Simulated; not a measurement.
The numbers below are computed, except where a source is named.
Species: No101+. Configuration: 1s1.

Code: a radial shooting solver on a logarithmic mesh with Libxc functionals. Model: non-relativistic Kohn-Sham, exchange-only LDA, spin-polarised, spherical densities, point nucleus; open shells are filled with parallel spins first (spin-orbit coupling, left out, can overturn this in heavy ions); relativity is left out, which matters for an element this heavy.

Energy parts (hartree):
| part | energy |
|---|---|
| total | -5197.4663 |
| kinetic | 5197.4663 |
| electron-nucleus | -10399.4648 |
| Hartree | 31.8575 |
| exchange | -27.3253 |

Orbitals (lengths in bohr, moments of r in powers of bohr):
| orbital | occ. | eigenvalue (hartree) | <r> |
|---|---|---|---|
| 1s up | 1 | -5174.717 | 0.01471 |

The highest occupied level is 1s up at -140811 eV. Spin moment in Bohr magnetons: 1. The density falls to 0.001 e/bohr^3 at r = 0.10 bohr. The spin density at the nucleus is 337538 e/bohr^3 (1s 337538). Summed over all electrons, <r^2> = 0.0002887 bohr^2, which gives a Langevin (diamagnetic) susceptibility term of -0.000229 x 10^-6 cm^3/mol.

Time and hardware: the calculation behind this took 0.07 s of wall time on one thread (processor not recorded).
